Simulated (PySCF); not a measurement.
Spectrum to structure. Theory: TDDFT CAM-B3LYP/def2-SVPD, vertical, gas phase, core orbitals frozen in the response in PySCF. Geometries: PBE0-D3(BJ)/def2-SVP, one conformer each.

```json
{"state": "S1", "E (eV)": "8.37", "λ (nm)": "148.2", "f": "0.0017"}
{"state": "S2", "E (eV)": "8.47", "λ (nm)": "146.3", "f": "0.0048"}
{"state": "S3", "E (eV)": "8.57", "λ (nm)": "144.7", "f": "0.013"}
{"state": "S4", "E (eV)": "8.72", "λ (nm)": "142.2", "f": "0.011"}
{"state": "S5", "E (eV)": "8.74", "λ (nm)": "141.8", "f": "0.016"}
{"state": "S6", "E (eV)": "8.79", "λ (nm)": "141.0", "f": "0.0099"}
{"state": "S7", "E (eV)": "8.83", "λ (nm)": "140.4", "f": "0.0057"}
{"state": "S8", "E (eV)": "8.92", "λ (nm)": "139.0", "f": "0.0008"}
{"state": "S9", "E (eV)": "8.96", "λ (nm)": "138.3", "f": "0.0091"}
{"state": "S10", "E (eV)": "9.05", "λ (nm)": "137.1", "f": "0.030"}
```

Triplets computed (Tamm–Dancoff): 8.10, 8.22, 8.31, 8.48 eV.

Orbital energies (eV): HOMO-3 -10.27, HOMO-2 -9.99, HOMO-1 -9.89, HOMO -9.75, LUMO 1.40, LUMO+1 1.78, LUMO+2 1.83.

Task: Which structure fits? All have the formula C8H16.
A. 4,4-dimethyl-1-hexene (`C=CCC(C)(C)CC`)
B. methylcycloheptane (`CC1CCCCCC1`)
C. 2,3,4-trimethyl-2-pentene (`CC(C)=C(C)C(C)C`)
D. 2,3,3-trimethyl-1-pentene (`C=C(C)C(C)(C)CC`)

Result: B. Its S1, at 8.37 eV, is the highest among the candidates; the nearest of the others has S1 at 7.24 eV. S1 is HOMO→LUMO (84%). Löwdin shares by element: HOMO carbon 37% or more, hydrogen 8% or more (atoms not listed hold the other 55%); LUMO carbon 26% or more (atoms not listed hold the other 74%). At the same level the other candidates give, for their lowest levels:
- `C=CCC(C)(C)CC`: 7.24 eV (f 0.306); 7.27 eV (f 0.146); 7.71 eV (f 0.008); 7.94 eV (f 0.001); 8.05 eV (f 0.035); T1 4.34 eV; HOMO -8.66, LUMO 1.32 eV
- `CC(C)=C(C)C(C)C`: 6.14 eV (f 0.001); 6.77 eV (f 0.548); 6.96 eV (f 0.009); 7.15 eV (f 0.019); 7.41 eV (f 0.009); T1 4.11 eV; HOMO -7.61, LUMO 1.25 eV
- `C=C(C)C(C)(C)CC`: 6.97 eV (f 0.017); 7.13 eV (f 0.357); 7.82 eV (f 0.001); 7.83 eV (f 0.015); 7.93 eV (f 0.001); T1 4.33 eV; HOMO -8.38, LUMO 1.28 eV

Time and hardware: 4 timed runs behind this (TDDFT CAM-B3LYP/def2-SVPD; inputs of 24 atoms) needed 2.8 to 18 min of wall time each, on one thread (processor not recorded).
